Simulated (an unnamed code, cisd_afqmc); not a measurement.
Species: CH₄N₂S, charge 0, singlet. CH4N2S (SMILES NC(N)=S).
B3LYP-D3(BJ)/def2-TZVP minimum from the unnamed code:
```
C
N 1 1.3610
H 2 1.0053 1 115.76
H 2 1.0078 3 116.85 1 -150.36
N 1 1.3610 2 114.68 3 -171.37
H 5 1.0053 1 115.76 2 -171.37
H 5 1.0078 6 116.85 1 -150.36
S 1 1.6622 2 122.66 3 8.63
```
Charge 0, spin multiplicity 1.

Atomisation energy term by term, kcal/mol (programs: unnamed code, cisd_afqmc). UHF or UKS for unpaired electrons; spin-orbit terms are left out. Correlated methods leave the cores frozen. Rows without X2C or -DK are non-relativistic. AFQMC/CISD: phaseless, guided by CISD from CCSD amplitudes; bars are statistical, one sigma. Outlying blocks are dropped, and bars are widened where a walk drifts. Over all cases where full CI ran beside it in this data, AFQMC minus full CI had a median of +0.1 mEh and passed +0.4 mEh in a tenth of the cases. CBS(X,Y): correlation extrapolated as X^-3, Hartree-Fock from the larger set. A bracket is a step between two methods taken in the basis named. 'core' is core correlation in cc-pwCVTZ (1s frozen past Ne), 'X2C' scalar relativity in cc-pVTZ-DK, both at CCSD(T). Where a partner has so few electrons that a lower coupled-cluster level is exact, that level stands in.

| term | basis | kcal/mol |
|---|---|---|
| Hartree-Fock | cc-pV(Q+d)Z | 451.24 |
| CCSD correlation | CBS(cc-pV(T+d)Z,cc-pV(Q+d)Z) | 227.10 |
| (T) | CBS(cc-pV(T+d)Z,cc-pV(Q+d)Z) | 17.59 |
| CCSDT(Q) - CCSD(T) | cc-pV(D+d)Z | 0.91 |
| core correlation | cc-pwCVTZ | 3.01 |
| scalar relativity | X2C, cc-pVTZ-DK | -1.05 |
| minus zero-point energy | B3LYP-D3(BJ)/def2-TZVP, harmonic | -38.32 |
| sum: D0 |  | 660.5 |

The step beyond CCSD(T) by other levels: AFQMC/CISD in cc-pV(T+d)Z 0.56 ± 0.26 kcal/mol.
